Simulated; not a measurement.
Reactions of C$_{8}$H$_{10}$, SMILES `C=CC(=C)C(=C)C=C`.

Computed with an electronic-structure code on PBE0-D4/def2-TZVP structures; ΔE is electronic, products minus reactants. CCSD(T)/CBS adds triple-zeta CCSD(T) − MP2 to the extrapolated MP2 energy (def2 sets, frozen cores). This one scheme is used for every species, atoms too. For atomizations the MP2-based limit and the directly extrapolated one differ by several kJ/mol either way, and by 10 to 25 for some Ge, Se and Sn compounds, so smaller differences from it don't rank the levels. Functionals use def2-TZVPP. Open shells (•) are unrestricted, without spin–orbit coupling. Spin–orbit coupling would lower the free atoms: a little for C. Elements past krypton have def2 core potentials. For I outer-core shells are correlated without core-valence functions, so the limit isn't a true one: a few kJ/mol of doubt a bond, and 10 to 20 or more in all where bonds break to atoms. Each species was taken in one conformer, which may not be the lowest.

```tsv
reaction	r2SCAN-D4 (kJ/mol)	CCSD/CBS(def2) (kJ/mol)	B2PLYP (kJ/mol)	ωB97M-V (kJ/mol)	CCSD(T)/CBS(def2) (kJ/mol)
`C=CC(=C)C(=C)C=C` → 8 C• + 10 H•	8006	7820	7907	7981	7954
`C=CC(=C)C(=C)C=C` → `Cc1cccc(C)c1`	-256	-232	-245	-247	-233
`C=CC(=C)C(=C)C=C` → `Cc1ccc(C)cc1`	-256	-232	-244	-247	-232
`C=CC(=C)C(=C)C=C` + HCl → `C=CC(=C)Cl` + `C=CC=C`	24	31	22	29	33
`C=CC(=C)C(=C)C=C` → `Cc1ccccc1C`	-257	-233	-244	-249	-234
`C=CC(=C)C(=C)C=C` + HI → `C=CC(=C)I` + `C=CC=C`	18	18	13	24	17
`C=CC(=C)C(=C)C=C` + NH₃ → `C=CC(=C)N` + `C=CC=C`	9	20	9	16	24
```

Largest T1 diagnostic: 0.012, for `C=CC(=C)N`.

Wall-clock times of runs on species here (2 to 18 atoms): PBE0-D4/def2-TZVPP single point (11 runs), 0.2 to 10 s each on 2 to 4 threads, plus one NVIDIA H100 GPU for 4 of the runs; CCSD(T)/def2-TZVPP single point (11 runs), 0.25 s to 1.7 min each on 2 to 4 threads, plus one NVIDIA H100 GPU for 4 of the runs. They ran on various AMD EPYC and Arm Neoverse processors (where recorded). Some hosts and some GPUs were shared, and the program was a development build.
